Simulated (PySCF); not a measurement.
# Mayer bond orders and bond lengths

Species: dimethylphenylphosphine, C8H11P.
Atom-mapped SMILES: `[CH3:1][P:2]([CH3:3])[c:4]1[cH:5][cH:6][cH:7][cH:8][cH:9]1` (hydrogens: H10, H11, H12 on C1; H13, H14, H15 on C3; H16 on C5; H17 on C6; H18 on C7; H19 on C8; H20 on C9)

Cartesian coordinates in Å at the PBE0-D3(BJ)/def2-SVP level; atoms count from 1:
```
atom  x, y, z in Å
C1    -2.039    1.254    0.449
P2    -1.284    0.562   -1.097
C3    -2.060   -1.111   -1.089
C4     0.410    0.211   -0.467
C5     1.269    1.308   -0.297
C6     2.572    1.135    0.158
C7     3.053   -0.147    0.431
C8     2.218   -1.246    0.248
C9     0.906   -1.069   -0.194
H10   -1.946    0.566    1.304
H11   -1.543    2.202    0.703
H12   -3.103    1.469    0.267
H13   -1.614   -1.738   -1.876
H14   -1.976   -1.628   -0.120
H15   -3.127   -0.991   -1.330
H16    0.911    2.315   -0.534
H17    3.222    2.003    0.290
H18    4.079   -0.287    0.780
H19    2.588   -2.254    0.453
H20    0.270   -1.947   -0.323
```

Bond orders from the PBE0/pcSseg-1 density (PySCF). The structure is a single PBE0-D3(BJ)/def2-SVP conformer in the gas phase; no vibrational or solvent corrections.

(1) How far do the computed orders between heavy atoms stray from the drawn ones?

(2) Set the Mayer orders of the bonds between heavy atoms beside their lengths.

Answers

(1) The largest departure is 0.106, at C4–C5 (drawn aromatic, 1.394) and C9–C4 (drawn aromatic, 1.394), counting aromatic bonds as 1.5. The bonds drawn aromatic range from 1.39 to 1.46.

(2) 
```tsv
bond	drawn as	length (Å)	Mayer order
C1–P2	single	1.854	0.991
P2–C3	single	1.845	1.005
P2–C4	single	1.841	0.931
C4–C5	aromatic	1.404	1.394
C5–C6	aromatic	1.392	1.462
C6–C7	aromatic	1.396	1.415
C7–C8	aromatic	1.393	1.435
C8–C9	aromatic	1.396	1.439
C9–C4	aromatic	1.400	1.394
```

By pair of heavy elements: C–P: lowest P2–C4 (0.931, 1.841 Å), highest P2–C3 (1.005, 1.845 Å); in 2 of the 3 pairs the longer bond (by over 0.003 Å) has the higher order (by 0.02 or more). C–C: lowest C4–C5 and C9–C4 (1.394, 1.404 Å), highest C5–C6 (1.462, 1.392 Å). Bonds named together lie within 0.004.

Q: And the bonds to hydrogen?

A: C–H: 0.94 to 0.97 (11 bonds).

Q: Sum the orders of all bonds at each heavy atom with more than one neighbour and set the sums beside the valence in the SMILES.

A: C1 3.846 (drawn 4), P2 2.927 (drawn 3), C3 3.846 (drawn 4), C4 3.719 (drawn 4), C5 3.818 (drawn 4), C6 3.841 (drawn 4), C7 3.817 (drawn 4), C8 3.837 (drawn 4), C9 3.797 (drawn 4). Orders between atoms that aren't bonded are not in these sums.

The Mayer order sums products of elements of PS (density times overlap matrix) between the two atoms' basis functions, so it depends on the basis set.

Cost: the PBE0/pcSseg-1 NMR shielding run behind this (20 atoms in its input) took 43 s of wall time on one thread of Arm Neoverse V1, with a peak memory of 0.98 GiB. The host was shared, so the time is rough.
